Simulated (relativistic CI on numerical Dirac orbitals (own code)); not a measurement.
Level scheme of Db4+

Computed by Dirac-Coulomb-Breit CI, orbitals from a KLI potential per configuration, model QED (radiative potential, 1s self-energy scaled to tabulated hydrogen-like ionisation energies), valence Slater integrals scaled by 0.85, P86 correlation energy added to each configuration (own radial code, finite nucleus).

CI space (outside the closed core [Xe] 4f14 5d10 6s2): 5f14.6p6.6d, 5f14.6p6.7s, 5f14.6p6.7p, 5f14.6p6.6f, 5f14.6p6.6g, 5f14.6p6.7d, 5f14.6p6.8s, 5f14.6p6.8p, 5f14.6p5.6d2, 5f13.6p6.6d2, 5f13.6p6.6d.7s, 5f14.6p6.8d, 5f14.6p6.7f, 5f14.6p6.8f. Double excitations out of closed p, d and f shells are left out; levels of such configurations are missing from the list, as are those of other unlisted configurations, and high levels can miss mixing partners.

The lowest level is 5f14.6p6.6d 2D_3/2, with 100 % of that term; Hund's rules for 5f14.6p6.6d give 2D with J = 3/2, in agreement.

```csv
No.,Configuration,Term,J,E (cm⁻¹),%,Next component (%),Landé g,Lifetime (s)
1,5f14.6p6.6d,2D,3/2,0.0,100,,0.799,
2,5f14.6p6.6d,2D,5/2,10983.3,100,,1.200,7.03e-02
3,5f14.6p6.7s,2S,1/2,18930.6,100,,2.002,3.91e-01
4,5f14.6p6.7p,2P°,1/2,76311.3,99,1 5f13.6p6.6d.7s 2P°,0.666,4.66e-10
5,5f14.6p6.7p,2P°,3/2,108450.7,99,,1.334,1.91e-10
6,5f14.6p6.8s,2S,1/2,177027.3,100,,2.002,2.95e-10
7,5f14.6p6.7d,2D,3/2,179312.5,100,,0.799,2.15e-10
8,5f13.6p6.6d2,4F°,7/2,179502.2,35,31 2F°,1.144,5.36e-08
9,5f13.6p6.6d2,4D°,5/2,180238.3,38,25 4F°,1.238,1.87e-07
10,5f13.6p6.6d2,4P°,3/2,180890.2,39,28 4D°,1.491,1.88e-07
11,5f13.6p6.6d2,2I°,11/2,183109.8,42,31 4I°,0.985,
12,5f14.6p6.7d,2D,5/2,183204.4,100,,1.200,3.21e-10
13,5f13.6p6.6d2,4H°,9/2,183786.5,27,25 2G°,1.031,
14,5f14.6p6.6f,2F°,5/2,184648.9,95,4 5f13.6p6.6d2 2F°,0.858,
15,5f14.6p6.6f,2F°,7/2,185440.1,96,3 5f13.6p6.6d2 2F°,1.143,
16,5f13.6p6.6d2,4F°,9/2,189727.1,76,13 4G°,1.278,
17,5f13.6p6.6d2,4P°,1/2,190863.9,34,27 2P°,1.415,7.74e-07
18,5f13.6p6.6d2,4D°,7/2,192050.7,45,21 2G°,1.206,1.15e-07
19,5f13.6p6.6d2,4P°,5/2,192052.6,36,18 2F°,1.233,6.47e-09
20,5f13.6p6.6d2,4I°,13/2,192581.5,65,22 2I°,1.115,5.19e-02
21,5f13.6p6.6d2,4S°,3/2,192777.4,26,21 2P°,1.280,2.50e-08
22,5f13.6p6.6d2,4H°,11/2,194124.1,51,25 4G°,1.137,
23,5f13.6p6.6d2,2G°,7/2,194603.0,25,24 2F°,1.054,6.67e-05
24,5f13.6p6.6d2,2H°,9/2,196999.5,32,22 2G°,1.048,
25,5f13.6p6.6d2,4I°,15/2,197174.3,55,45 2K°,1.139,8.82e-01
26,5f14.6p6.8p,2P°,1/2,197773.0,53,32 5f13.6p6.6d2 2P°,0.628,9.15e-10
27,5f13.6p6.6d2,2H°,11/2,198119.4,40,37 4G°,1.130,
28,5f13.6p6.6d2,2G°,7/2,198137.4,25,24 2F°,1.139,2.38e-08
29,5f13.6p6.6d2,2P°,3/2,198455.9,35,27 2D°,0.946,2.05e-09
30,5f13.6p6.6d2,2D°,5/2,199108.3,43,23 4F°,1.051,8.20e-10
31,5f13.6p6.6d2,2F°,5/2,200836.5,42,31 2D°,0.998,6.98e-09
32,5f13.6p6.6d2,4H°,13/2,201468.1,69,26 2I°,1.181,1.35e-01
33,5f13.6p6.6d2,2P°,3/2,201846.9,44,19 5f13.6p6.6d.7s 2P°,1.225,6.64e-09
34,5f14.6p6.8p,2P°,1/2,202271.8,41,26 5f13.6p6.6d2 2P°,0.633,7.64e-10
35,5f13.6p6.6d2,2G°,9/2,203045.8,51,20 4F°,1.148,
36,5f13.6p6.6d.7s,4P°,5/2,203406.8,66,10 4D°,1.445,2.94e-08
37,5f13.6p6.6d2,2F°,7/2,203648.0,40,16 4D°,1.161,6.41e-09
38,5f13.6p6.6d2,2D°,5/2,204438.6,27,18 4D°,1.217,2.49e-08
39,5f13.6p6.6d2,2P°,1/2,204452.0,37,30 2S°,1.379,
40,5f13.6p6.6d2,4F°,9/2,204490.5,41,32 4G°,1.211,
41,5f13.6p6.6d2,2H°,11/2,204501.9,42,31 4G°,1.144,
42,5f13.6p6.6d2,2G°,7/2,206255.0,32,24 4D°,1.043,1.51e-07
43,5f13.6p6.6d2,2K°,15/2,207117.9,55,45 4I°,1.127,2.74e-02
44,5f13.6p6.6d2,2D°,3/2,208177.5,25,15 5f13.6p6.6d.7s 2P°,1.129,4.45e-09
45,5f13.6p6.6d2,4I°,9/2,208257.0,57,20 2H°,0.818,5.33e-03
```

Energies count from the lowest computed level; ° marks odd parity; lifetimes are radiative, by E1, M1, E2 decay to levels of this space only; some are left blank where a channel outside the calculation adds to the decay or the decay crosses a small, uncertain gap.

The mean weight of the leading LS term, summed over parents, in these 45 levels is 55 %, and that of the leading jj configuration (from the same eigenvectors) 82 %, so jj coupling describes them better and the LS labels are nominal.

At this charge configurations can still be misplaced by up to about 7 % of their energy. Levels and lines within the n = 5 or 6 shells can be off by up to 10 % or somewhat more, and those that change n by about 2 %, since core polarisation is missing. Levels that differ in their count of f electrons can be misplaced by several ten thousand cm⁻¹, since the correlation energy of f electrons is missing or only estimated; rates across such gaps can be off by orders of magnitude.

LS names give the leading component of a level, which can be under half, so a name can repeat, a term be missing and a line seem to break the LS rules.

Time and hardware: the run behind this took 3.4 s (wall time) on one thread of Arm Neoverse N1. The host was shared with other jobs, which can slow a run.
